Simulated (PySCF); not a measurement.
Ionisation energy of Bh⁹³⁺ by level of theory

Bh⁹³⁺ [Ne] 3s2 3p2 [3p1/2^2, M_J = 0] → Bh⁹⁴⁺ [Ne] 3s2 3p1 [3p1/2^1, M_J = 1/2], as a difference of total energies. All numbers are calculated (PySCF 2.14, the two-component X2C-1e Hamiltonian, in an even-tempered Gaussian basis (17 s from 44 bohr⁻², ratio 2.4; 15 p from 58 bohr⁻², ratio 2.4; 4 d from 190 bohr⁻², ratio 2.6; 4 f from 280 bohr⁻², ratio 2.6)). Correlated levels: 1s2 frozen; the 44 highest virtual spinors dropped. "Screened" scales the spin-orbit matrix elements by Boettger's factors to mimic the two-electron term; Breit and QED terms are absent.

```csv
method,ionisation energy (eV)
GHF (spin-free),15305.5
GMP2 (spin-free),15306.6
GHF (screened spin-orbit),17046.0
GMP2 (screened spin-orbit),17047.9
```

Breit and QED terms and the two-electron picture change are absent.

The spin-free rows relax to the high-spin LS determinant and lack the spin-orbit shift.

The labels give the starting determinants; with spin-orbit coupling the two ends relaxed to ⟨J²⟩ = 0.00, ⟨L²⟩ = 1.42, ⟨S²⟩ = 1.42 and ⟨J²⟩ = 0.75, ⟨L²⟩ = 2.15, ⟨S²⟩ = 0.90.

For comparison: 17000 ± 400 eV (theoretical estimate listed by NIST; NIST Atomic Spectra Database, ionization energies).
